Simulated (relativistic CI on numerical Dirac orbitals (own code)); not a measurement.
Radial Dirac CI calculation of Rn⁴²⁺.

Command:

```sh
python run_levels.py task.json out
```

Input:

```
atom Rn  Z=86  charge=42  electrons=44
nucleus A=222  rms_radius_fm=5.6915
hamiltonian dirac-coulomb  breit=on  qed=on  c_scale=1
orbitals kli  potential=per-configuration
slater_scale 1
correlation none
mixing on
grid step=0.0125 r_max=3.5
scf mixing=1.8 start=green max_iterations=68 tolerance=2e-08 node_fill=0.05
configurations
  [Kr] 4d8
  [Kr] 4d7 4f
  [Ar] 3d10 4s2 4p5 4d9
end
```

Output:

```
SCF 1: [Kr] 4d8
 iter      energy (Ha)   residual   last orbital (Ha)
    1    -22209.564885   7.81e+00   -129.23117
    2    -21846.906942   1.23e+01    -46.66405
    3    -22496.592668   5.84e-01    -81.75614
    4    -22497.968017   2.28e-01    -80.47451
    5    -22498.219765   2.17e-02    -79.58920
    6    -22498.221732   2.15e-03    -79.45446
    7    -22498.221707   8.40e-04    -79.47134
    8    -22498.221716   1.34e-05    -79.46597
    9    -22498.221717   5.06e-07    -79.46588
   10    -22498.221717   7.22e-08    -79.46588
   11    -22498.221717   1.01e-10    -79.46588
SCF 2: [Kr] 4d7 4f
 iter      energy (Ha)   residual   last orbital (Ha)
    1    -22196.528854   7.81e+00   -121.93117
    2    -21822.204369   1.23e+01    -41.30025
    3    -22486.105901   6.06e-01    -72.44032
    4    -22487.624763   2.36e-01    -70.60122
    5    -22487.887611   1.76e-02    -69.68907
    6    -22487.888756   2.54e-03    -69.55149
    7    -22487.888745   7.12e-04    -69.57215
    8    -22487.888748   4.76e-06    -69.56668
    9    -22487.888748   3.26e-07    -69.56671
   10    -22487.888748   4.12e-09    -69.56671
SCF 3: [Ar] 3d10 4s2 4p5 4d9
 iter      energy (Ha)   residual   last orbital (Ha)
    1    -22195.863012   7.82e+00   -129.23117
    2    -21829.504560   1.23e+01    -46.52125
    3    -22484.817664   5.86e-01    -81.75529
    4    -22486.201361   2.32e-01    -80.42305
    5    -22486.465255   2.22e-02    -79.51800
    6    -22486.467294   2.22e-03    -79.37890
    7    -22486.467272   8.66e-04    -79.39646
    8    -22486.467281   1.25e-05    -79.39083
    9    -22486.467281   5.45e-07    -79.39075
   10    -22486.467281   6.28e-08    -79.39075
   11    -22486.467281   1.27e-10    -79.39075
orbital energies (Ha): 3p3/2 -196.4083  3d3/2 -178.6558  3d5/2 -173.7780  4s -100.7060  4p1/2 -95.7954  4p3/2 -88.7088  4d3/2 -80.9228  4d5/2 -79.4659
configuration averages (Ha): Dirac-Coulomb, Breit, QED
  4p6 4d8                     -22498.221717   28.963987   20.400576
  4p6 4d7 4f                  -22487.888748   28.917887   20.399761
  4p5 4d9                     -22486.467281   28.897691   20.387557
levels: no., configuration, term, J, E (cm-1), weight
   1 4p6 4d8                3F   4                0.0  0.86
   2 4p6 4d8                1D   2            35871.5  0.49
   3 4p6 4d8                3P   0           116783.6  0.51
   4 4p6 4d8                3F   3           299085.9  1.00
   5 4p6 4d8                3P   2           337411.3  0.51
   6 4p6 4d8                3P   1           355109.8  1.00
   7 4p6 4d8                1G   4           360580.4  0.86
   8 4p6 4d8                3F   2           628662.6  0.60
   9 4p6 4d8                1S   0           728169.2  0.51
  10 4p6 4d7 4f             3G*  4          1988367.2  0.26
  11 4p6 4d7 4f             3D*  3          1993863.9  0.22
  12 4p6 4d7 4f             5G*  5          1999175.2  0.33
  13 4p5 4d9                1D*  2          2005196.9  0.17
  14 4p6 4d7 4f             3F*  2          2020035.4  0.18
lowest total energy -22450.098387 Ha
end: converged
```

Against the reference input this run has: SCF mixing 1.8. The reference run ends at -22450.098387 Ha with Breit and QED terms. The iteration limit was 68 against 150. The change (SCF mixing 1.8) leaves the energy and the levels as they were.
